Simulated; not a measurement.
Mulliken charges of CH₅B₂Cl (`BB(C)Cl`) from r2SCAN/def2-TZVPP (PBE0-D4/def2-TZVP geometry).

```json
{"atom": "B1", "x (Å)": "-0.424", "y (Å)": "1.428", "z (Å)": "-0.655", "charge (e)": "-0.087"}
{"atom": "B2", "x (Å)": "-0.073", "y (Å)": "-0.171", "z (Å)": "-0.395", "charge (e)": "0.204"}
{"atom": "C3", "x (Å)": "0.361", "y (Å)": "-0.925", "z (Å)": "0.894", "charge (e)": "-0.216"}
{"atom": "Cl4", "x (Å)": "-0.189", "y (Å)": "-1.086", "z (Å)": "-1.915", "charge (e)": "-0.156"}
{"atom": "H5", "x (Å)": "-1.550", "y (Å)": "1.836", "z (Å)": "-0.599", "charge (e)": "0.020"}
{"atom": "H6", "x (Å)": "0.421", "y (Å)": "2.221", "z (Å)": "-0.963", "charge (e)": "0.020"}
{"atom": "H7", "x (Å)": "-0.001", "y (Å)": "-1.956", "z (Å)": "0.921", "charge (e)": "0.073"}
{"atom": "H8", "x (Å)": "1.459", "y (Å)": "-0.980", "z (Å)": "0.877", "charge (e)": "0.076"}
{"atom": "H9", "x (Å)": "0.084", "y (Å)": "-0.413", "z (Å)": "1.818", "charge (e)": "0.066"}
```

Task: By hand: the dipole of these point charges (1 e Å = 4.8032 D).

Result: Σ q r = (0.067, 0.047, 0.305) e Å, of length 0.316 e Å = 1.52 D.

Task: How does the dipole of the full density compare? (An estimate is asked.)

Result: Computed: (0.074, 0.014, 0.289) e Å, 1.43 D; the point charges give 1.06 times that, at 6° from its direction.

Point charges leave out the atoms' own dipoles, such as those of lone pairs, and Mulliken's split depends on the basis, so the close match here is no proof of good charges.

Wall-clock times of runs on this molecule (9 atoms): PBE0-D4/def2-TZVPP single point, 3.3 s; PBE0-D4/def2-TZVP relaxation, 60 s; PBE0-D4/def2-TZVP vibrational analysis, 2.2 min. They ran on 2 threads of Arm Neoverse V1. The hosts were shared with other jobs. The program was a development build.
